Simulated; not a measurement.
The same path of AlClH5NSi (9 atoms, charge 0, multiplicity 1) was run twice with different band settings. Lost on the way: Al1–Si2, N3–H4. Made: Al1–H4, Si2–N3.

Computed with an electronic-structure code, UKS PBE0-D4/cc-pVDZ.

Relaxed end points:

```xyz
9
Properties=species:S:1:pos:R:3
Al -0.702 0.296 -0.371
Si 0.786 0.119 1.552
N -0.379 -0.509 -1.923
H 0.436 -1.077 -2.129
Cl -2.516 1.426 -0.294
H 0.838 -1.299 2.047
H 2.185 0.512 1.170
H 0.340 0.997 2.682
H -0.989 -0.465 -2.734
```

```xyz
9
Properties=species:S:1:pos:R:3
Al -1.382 0.687 -0.784
Si 1.101 -0.386 0.910
N 0.061 -0.339 -0.507
H -1.908 1.724 0.279
Cl -2.379 0.443 -2.649
H 1.100 -1.737 1.564
H 2.523 -0.040 0.572
H 0.559 0.629 1.870
H 0.324 -0.982 -1.253
```

Common settings: movable images 5; climbing image yes; spring 5.0 eV/Å²; start path through a guess of the saddle point; force threshold 0.05 eV/Å; iteration limit 60; end points relaxed.

| run | optimiser | largest step |
| --- | --- | --- |
| 1 | quadratic models (default) | default |
| 2 | fire | 0.02 Å |

**Question.** What does each run give, and how far can it be trusted?

**Answer.** Run 1: converged after 22 iterations, highest image 1.713 eV above the first end. The profile has 2 maxima (images 2, 4) with wells between them (image 3): this band takes more than one step, which may be the mechanism or a detour left from its start path. Neighbouring images differ by up to 1.3 eV, so the band resolves the path poorly. A vibrational analysis at the climbing image gives one clearly imaginary mode, 229i cm⁻¹: a first-order saddle point.
Run 2: not converged after 60 iterations, highest image 3.403 eV above the first end. The band didn't meet its force threshold, so its energies are provisional: the largest band force was still 0.93 eV/Å, and over the last iterations the top moved between 3.40 and 3.47 eV. Neighbouring images lie up to 1.6 Å apart, so the band is torn or far too coarse.
The orbitals stay closed-shell, which can raise the energy where a bond breaks towards radicals; this wasn't checked here.

Cost: 5 timed runs behind this (1 unconverged or failed) lasted 32 s to 16 min of wall time each (median 1.9 min), on 2 threads of Arm Neoverse V2. Of these: PBE0-D4/cc-pVDZ relaxation (2 runs, 9 atoms), 32 s to 1.7 min each; PBE0-D4/cc-pVDZ vibrational analysis, 1.9 min; PBE0-D4/cc-pVDZ path search (9 atoms), 6.8 min. Launch command: `dft run input.yaml --threads 2 --pin off --max-ram 3072MiB --backend cpu --events-out ev --progress --plain --runs-dir out`. This isn't a like-for-like benchmark. The hosts were shared with other jobs. The program was a development build.
